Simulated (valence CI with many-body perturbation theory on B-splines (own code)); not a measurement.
**Fm LX: E2, M1 decay**

Level of theory: valence CI with perturbative core correlation (CI+MBPT): five valence electrons over a frozen Dirac-Fock core [Kr], radial functions for each j: 7 s, 7 p, 8 d, 6 f, 4 g, 1 h, with the one-electron correlation potential Σ1 (screened to all orders), the two-electron term Σ2, the three-electron term Σ3, Breit, model QED; selected single and double excitations, second order for the rest (own B-spline code, finite nucleus).

The last digits are not significant, and no measured levels were compared; by estimate large intervals hold to a few tenths of a per cent, small ones and those within an open d or f shell to about a per cent. The list stops below the first excitations out of the core. Only levels of the ground parity were solved; by the run's estimate the other parity begins above the list, which can be wrong where configurations are misplaced.

Lines 51 to 80 of 80 in falling wavelength, among levels below 1704900 cm⁻¹, chosen from the decays that carry over 1 % of a level's rate. Wavelengths and rates use the calculated energies. Electric multipoles are in the length gauge, E1 and E2 with the static RPA response of the core. S is in atomic units (e²a₀⁴ for E2 and M2, e²a₀⁶ for E3), for M1 in squared Bohr magnetons. Weak lines are less certain than strong ones. Lines between different terms over intervals too small for the method are left out, as are lines whose strength nearly cancels. The highest levels of a list are the least certain.

Levels are named by their leading jj configuration (3d3/2^4 stands for four electrons in 3d with j = 3/2), which in mixed levels can hold well under half, so a name can repeat and another be missing. Letters in brackets count levels of one name in rising energy.

```tsv
λ vac (nm)	Upper	Lower	Type	A (s⁻¹)	S (a.u.)
13.35	(4d3/2^2 4d5/2^3) J=9/2 [b]	(4d3/2^3 4d5/2^2) J=11/2	M1	1.53e+06	1.35e+00
13.26	(4d3/2^2 4d5/2^3) J=3/2 [c]	(4d3/2^3 4d5/2^2) J=3/2 [b]	M1	1.19e+06	4.12e-01
13.25	(4d3/2^3 4d5/2^2) J=5/2 [b]	(4d3/2^4 4d5/2) J=5/2	M1	6.94e+04	3.59e-02
13.25	(4d3/2^3 4d5/2^2) J=5/2 [b]	(4d3/2^4 4d5/2) J=5/2	E2	1.79e+04	3.91e-03
13.20	(4d3/2^2 4d5/2^3) J=7/2 [c]	(4d3/2^3 4d5/2^2) J=5/2 [b]	M1	7.53e+05	5.14e-01
13.16	(4d3/2^2 4d5/2^3) J=9/2 [b]	(4d3/2^3 4d5/2^2) J=7/2 [a]	M1	1.20e+06	1.01e+00
13.02	(4d3/2^2 4d5/2^3) J=3/2 [b]	(4d3/2^3 4d5/2^2) J=3/2 [a]	M1	7.15e+05	2.34e-01
13.02	(4d3/2^2 4d5/2^3) J=5/2 [c]	(4d3/2^3 4d5/2^2) J=3/2 [a]	M1	1.32e+06	6.48e-01
12.99	(4d3/2^2 4d5/2^3) J=7/2 [b]	(4d3/2^3 4d5/2^2) J=7/2 [a]	M1	1.05e+05	6.80e-02
12.93	(4d3/2^3 4d5/2^2) J=7/2 [b]	(4d3/2^4 4d5/2) J=5/2	M1	1.41e+05	9.02e-02
12.88	(4d3/2^2 4d5/2^3) J=7/2 [c]	(4d3/2^3 4d5/2^2) J=9/2	M1	1.69e+06	1.07e+00
12.86	(4d3/2^2 4d5/2^3) J=5/2 [c]	(4d3/2^3 4d5/2^2) J=7/2 [a]	M1	2.65e+06	1.26e+00
12.86	(4d3/2^3 4d5/2^2) J=1/2	(4d3/2^4 4d5/2) J=5/2	E2	1.43e+04	8.95e-04
12.84	(4d3/2^2 4d5/2^3) J=5/2 [d]	(4d3/2^3 4d5/2^2) J=3/2 [b]	M1	1.84e+06	8.67e-01
12.82	(4d3/2^2 4d5/2^3) J=9/2 [c]	(4d3/2^3 4d5/2^2) J=7/2 [b]	M1	1.85e+06	1.45e+00
12.80	(4d3/2^2 4d5/2^3) J=3/2 [a]	(4d3/2^3 4d5/2^2) J=5/2 [a]	M1	3.29e+06	1.02e+00
12.51	(4d3/2^2 4d5/2^3) J=1/2 [b]	(4d3/2^3 4d5/2^2) J=3/2 [a]	M1	2.62e+06	3.81e-01
12.04	(4d3/2^2 4d5/2^3) J=3/2 [b]	(4d3/2^3 4d5/2^2) J=5/2 [a]	M1	1.08e+05	2.80e-02
11.89	(4d3/2^2 4d5/2^3) J=3/2 [c]	(4d3/2^3 4d5/2^2) J=1/2	M1	7.91e+05	1.97e-01
11.87	(4d3/2^2 4d5/2^3) J=9/2 [c]	(4d3/2^3 4d5/2^2) J=11/2	M1	3.36e+05	2.09e-01
11.72	(4d3/2^2 4d5/2^3) J=9/2 [c]	(4d3/2^3 4d5/2^2) J=7/2 [a]	M1	1.01e+05	6.02e-02
11.57	(4d3/2^2 4d5/2^3) J=3/2 [c]	(4d3/2^3 4d5/2^2) J=5/2 [b]	M1	3.61e+05	8.28e-02
11.56	(4d3/2^3 4d5/2^2) J=3/2 [b]	(4d3/2^4 4d5/2) J=5/2	M1	3.94e+05	9.03e-02
11.56	(4d3/2^3 4d5/2^2) J=3/2 [b]	(4d3/2^4 4d5/2) J=5/2	E2	1.20e+04	8.88e-04
11.55	(4d3/2^2 4d5/2^3) J=7/2 [c]	(4d3/2^3 4d5/2^2) J=5/2 [a]	M1	5.50e+04	2.51e-02
11.49	(4d3/2^2 4d5/2^3) J=5/2 [d]	(4d3/2^3 4d5/2^2) J=7/2 [b]	M1	3.18e+05	1.07e-01
11.25	(4d3/2^2 4d5/2^3) J=5/2 [d]	(4d3/2^3 4d5/2^2) J=5/2 [b]	M1	4.27e+04	1.35e-02
10.70	(4d3/2^2 4d5/2^3) J=5/2 [d]	(4d3/2^3 4d5/2^2) J=3/2 [a]	M1	4.48e+05	1.22e-01
10.60	(4d3/2^2 4d5/2^3) J=5/2 [d]	(4d3/2^3 4d5/2^2) J=7/2 [a]	M1	5.00e+05	1.32e-01
10.02	(4d3/2^2 4d5/2^3) J=5/2 [d]	(4d3/2^3 4d5/2^2) J=5/2 [a]	M1	3.91e+05	8.77e-02
```

Time and hardware: the calculation behind this took 3.4 min (wall time) on one thread of Arm Neoverse V1. The host was shared with other jobs.
